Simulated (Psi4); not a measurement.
Psi4 was given this input:
```
memory 2 GB

molecule mol {
0 1
  B    -0.388353    0.598163   -0.248220
  Cl   -1.816283   -0.345096   -0.234325
  F    -0.451670    1.858466   -0.631522
  N     0.854503    0.085720    0.132838
  C     1.708393   -0.658288    0.510198
  O     2.581466   -1.312587    0.864658
}

set basis def2-svp
set reference rhf
set freeze_core true

energy('mp4')
print_variables()
```

### Question
What does this run give for the number of basis functions, nuclear repulsion energy, MP2 correlation energy, total energy?

### Answer

```
Property                          Value
-------------------------  ------------
number of basis functions            88
nuclear repulsion energy    238.0041 Eh
MP2 correlation energy       -0.8440 Eh
total energy               -751.4858 Eh
```
